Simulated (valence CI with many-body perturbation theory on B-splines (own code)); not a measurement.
## E1 transitions of Ac⁵⁸⁺

Level of theory: relativistic CI+MBPT: three valence electrons over a frozen Dirac-Fock core [Ar] 3d10, a basis of 11 s, 11 p, 10 d, 8 f, 5 g, 2 h functions for each j, with the one-electron correlation potential Σ1 (screened to all orders), the two-electron term Σ2, the three-electron term Σ3, Breit, model QED; selected single and double excitations, second order for the rest, scaled by the run's own slope (own B-spline code, finite nucleus).

The last digits are not significant, and no measured levels were compared; by estimate large intervals hold to a few tenths of a per cent, small ones and those within an open d or f shell to about a per cent.

Lines 1 to 50 of 561 in falling wavelength, among levels below 104.86 Ry, chosen from the strongest by gf and those to the six lowest levels. Wavelengths and rates use the calculated energies. Electric multipoles are in the length gauge, E1 and E2 with the static RPA response of the core. Weak lines are less certain than strong ones. Lines between different terms over intervals too small for the method are left out, as are lines whose strength nearly cancels. Where a level lies close to another of its J and parity, the split of strength between their lines is uncertain.

Levels are named by their leading jj configuration (3d3/2^4 stands for four electrons in 3d with j = 3/2), which in mixed levels can hold well under half, so a name can repeat and another be missing. Letters in brackets count levels of one name in rising energy.

| λ vac (nm) | Upper | Lower | A (s⁻¹) | S (a.u.) with core polarisation | S without |
| --- | --- | --- | --- | --- | --- |
| 10.35 | (4s 4p1/2 4d3/2) J=5/2 | (4s^2 4d3/2) J=3/2 | 2.17e+10 | 7.11e-02 | 7.51e-02 |
| 10.34 | (4s 4p1/2 4p3/2) J=3/2 [a] | (4s^2 4p3/2) J=3/2 | 4.60e+09 | 1.00e-02 | 1.06e-02 |
| 10.00 | (4p1/2 4p3/2 4f5/2) J=9/2 | (4s 4p3/2 4f5/2) J=7/2 [b] | 1.85e+10 | 9.14e-02 | 9.65e-02 |
| 9.969 | (4p1/2 4d3/2 4d5/2) J=9/2 | (4s 4d3/2 4d5/2) J=7/2 [b] | 1.70e+10 | 8.30e-02 | 8.77e-02 |
| 9.866 | (4s^2 4p3/2) J=3/2 | (4s 4p1/2^2) J=1/2 | 1.16e+08 | 2.20e-04 | 2.31e-04 |
| 9.774 | (4p1/2 4p3/2 4d5/2) J=7/2 [b] | (4s 4p3/2 4d5/2) J=5/2 [b] | 2.36e+10 | 8.69e-02 | 9.18e-02 |
| 9.679 | (4p1/2 4p3/2 4f7/2) J=11/2 | (4s 4p3/2 4f7/2) J=9/2 [b] | 3.08e+10 | 1.65e-01 | 1.74e-01 |
| 9.630 | (4p1/2 4d5/2^2) J=9/2 | (4s 4d5/2^2) J=7/2 | 3.11e+10 | 1.37e-01 | 1.45e-01 |
| 9.575 | (4p1/2 4p3/2 4f7/2) J=9/2 [b] | (4s 4p3/2 4f7/2) J=7/2 [b] | 2.37e+10 | 1.03e-01 | 1.08e-01 |
| 9.554 | (4s 4p1/2 4f5/2) J=7/2 | (4s^2 4f5/2) J=5/2 | 3.34e+10 | 1.15e-01 | 1.21e-01 |
| 9.518 | (4s 4p1/2 4d5/2) J=7/2 | (4s^2 4d5/2) J=5/2 | 3.14e+10 | 1.07e-01 | 1.13e-01 |
| 9.443 | (4s 4p1/2 4p3/2) J=5/2 | (4s^2 4p3/2) J=3/2 | 2.67e+10 | 6.66e-02 | 7.03e-02 |
| 9.410 | (4p1/2 4d3/2 4d5/2) J=9/2 | (4s 4d3/2 4d5/2) J=9/2 | 1.89e+10 | 7.78e-02 | 8.22e-02 |
| 9.394 | (4s 4p1/2 4f7/2) J=9/2 | (4s^2 4f7/2) J=7/2 | 4.02e+10 | 1.65e-01 | 1.73e-01 |
| 9.339 | (4p1/2 4d5/2^2) J=5/2 | (4s 4d5/2^2) J=3/2 | 3.07e+10 | 7.40e-02 | 7.81e-02 |
| 9.252 | (4p1/2 4p3/2 4d5/2) J=9/2 | (4s 4p3/2 4d5/2) J=7/2 [a] | 1.63e+10 | 6.37e-02 | 6.73e-02 |
| 9.178 | (4s 4p1/2 4f7/2) J=7/2 [b] | (4s^2 4f7/2) J=7/2 | 3.31e+10 | 1.01e-01 | 1.07e-01 |
| 9.139 | (4s 4p1/2 4f5/2) J=5/2 [b] | (4s^2 4f5/2) J=5/2 | 3.23e+10 | 7.30e-02 | 7.71e-02 |
| 9.059 | (4s 4p1/2 4f7/2) J=5/2 | (4s^2 4f7/2) J=7/2 | 3.79e+10 | 8.34e-02 | 8.80e-02 |
| 9.014 | (4p1/2^2 4p3/2) J=3/2 | (4s 4p1/2 4p3/2) J=3/2 [b] | 2.96e+10 | 4.28e-02 | 4.51e-02 |
| 8.982 | (4s 4p1/2 4d5/2) J=5/2 [b] | (4s^2 4d5/2) J=5/2 | 3.06e+10 | 6.57e-02 | 6.94e-02 |
| 8.962 | (4s 4p1/2^2) J=1/2 | (4s^2 4p1/2) J=1/2 | 6.20e+10 | 4.41e-02 | 4.65e-02 |
| 8.942 | (4p1/2 4p3/2 4d5/2) J=5/2 [a] | (4s 4p3/2 4d5/2) J=3/2 [a] | 3.03e+10 | 6.42e-02 | 6.77e-02 |
| 8.902 | (4p1/2^2 4d5/2) J=5/2 | (4s 4p1/2 4d5/2) J=3/2 | 3.47e+10 | 7.24e-02 | 7.64e-02 |
| 8.899 | (4p1/2 4p3/2 4d3/2) J=7/2 | (4s 4p3/2 4d3/2) J=7/2 | 2.78e+10 | 7.73e-02 | 8.16e-02 |
| 8.864 | (4p1/2 4d5/2^2) J=3/2 | (4s 4d5/2^2) J=5/2 | 5.28e+10 | 7.26e-02 | 7.66e-02 |
| 8.861 | (4p1/2 4d5/2^2) J=5/2 | (4s 4d5/2^2) J=5/2 | 3.24e+10 | 6.67e-02 | 7.04e-02 |
| 8.763 | (4p1/2^2 4d5/2) J=5/2 | (4s 4p1/2 4d5/2) J=5/2 [b] | 4.25e+10 | 8.46e-02 | 8.94e-02 |
| 8.759 | (4p1/2 4p3/2 4f5/2) J=7/2 [a] | (4s 4p3/2 4f5/2) J=7/2 [a] | 2.68e+10 | 7.12e-02 | 7.52e-02 |
| 8.699 | (4p1/2^2 4f5/2) J=5/2 | (4s 4p1/2 4f5/2) J=3/2 | 4.42e+10 | 8.61e-02 | 9.08e-02 |
| 8.691 | (4p1/2 4d5/2^2) J=9/2 | (4s 4d5/2^2) J=9/2 | 3.01e+10 | 9.74e-02 | 1.03e-01 |
| 8.671 | (4p1/2 4d3/2^2) J=3/2 | (4s 4d3/2^2) J=5/2 | 5.63e+10 | 7.24e-02 | 7.65e-02 |
| 8.650 | (4p1/2^2 4f5/2) J=5/2 | (4s 4p1/2 4f5/2) J=5/2 [b] | 5.44e+10 | 1.04e-01 | 1.10e-01 |
| 8.635 | (4p1/2^2 4f7/2) J=7/2 | (4s 4p1/2 4f7/2) J=5/2 | 5.73e+10 | 1.46e-01 | 1.53e-01 |
| 8.632 | (4p1/2 4d5/2^2) J=7/2 | (4s 4d5/2^2) J=9/2 | 5.77e+10 | 1.47e-01 | 1.55e-01 |
| 8.602 | (4p1/2 4p3/2 4f7/2) J=5/2 [b] | (4s 4p3/2 4f7/2) J=3/2 | 4.80e+10 | 9.06e-02 | 9.54e-02 |
| 8.575 | (4p1/2 4p3/2 4f5/2) J=9/2 | (4s 4p3/2 4f7/2) J=9/2 [a] | 2.65e+10 | 8.23e-02 | 8.69e-02 |
| 8.543 | (4p1/2 4p3/2 4d5/2) J=3/2 [a] | (4s 4p3/2 4d5/2) J=5/2 [a] | 6.00e+10 | 7.38e-02 | 7.79e-02 |
| 8.530 | (4p1/2^2 4f7/2) J=7/2 | (4s 4p1/2 4f7/2) J=7/2 [b] | 6.10e+10 | 1.50e-01 | 1.58e-01 |
| 8.460 | (4p1/2 4p3/2 4f7/2) J=9/2 [b] | (4s 4p3/2 4f5/2) J=9/2 | 2.63e+10 | 7.85e-02 | 8.28e-02 |
| 8.458 | (4s 4p1/2 4p3/2) J=3/2 [b] | (4s^2 4p3/2) J=3/2 | 4.06e+10 | 4.85e-02 | 5.11e-02 |
| 8.445 | (4p1/2 4p3/2 4d5/2) J=5/2 [a] | (4s 4p3/2 4d5/2) J=5/2 [a] | 3.70e+10 | 6.61e-02 | 6.98e-02 |
| 8.372 | (4p1/2 4p3/2 4f5/2) J=7/2 [b] | (4s 4p3/2 4f5/2) J=9/2 | 5.53e+10 | 1.28e-01 | 1.35e-01 |
| 8.352 | (4p1/2^2 4f7/2) J=7/2 | (4s 4p1/2 4f7/2) J=9/2 | 8.58e+10 | 1.97e-01 | 2.08e-01 |
| 8.340 | (4p1/2 4p3/2 4f7/2) J=7/2 [a] | (4s 4p3/2 4f7/2) J=9/2 [a] | 6.15e+10 | 1.41e-01 | 1.49e-01 |
| 8.321 | (4s 4p1/2 4p3/2) J=1/2 | (4s^2 4p3/2) J=3/2 | 4.88e+10 | 2.78e-02 | 2.93e-02 |
| 8.313 | (4p1/2 4p3/2 4f7/2) J=9/2 [a] | (4s 4p3/2 4f7/2) J=11/2 | 6.44e+10 | 1.83e-01 | 1.93e-01 |
| 8.311 | (4p1/2^2 4d3/2) J=3/2 | (4s 4p1/2 4d3/2) J=5/2 | 9.73e+10 | 1.10e-01 | 1.16e-01 |
| 8.309 | (4p1/2^2 4f5/2) J=5/2 | (4s 4p1/2 4f5/2) J=7/2 | 8.93e+10 | 1.52e-01 | 1.60e-01 |
| 8.306 | (4p1/2^2 4d5/2) J=5/2 | (4s 4p1/2 4d5/2) J=7/2 | 8.82e+10 | 1.50e-01 | 1.58e-01 |

Time and hardware: a run of the calculation behind this took 1.7 min (wall time) on one thread of Arm Neoverse V1. The host was shared with other jobs.
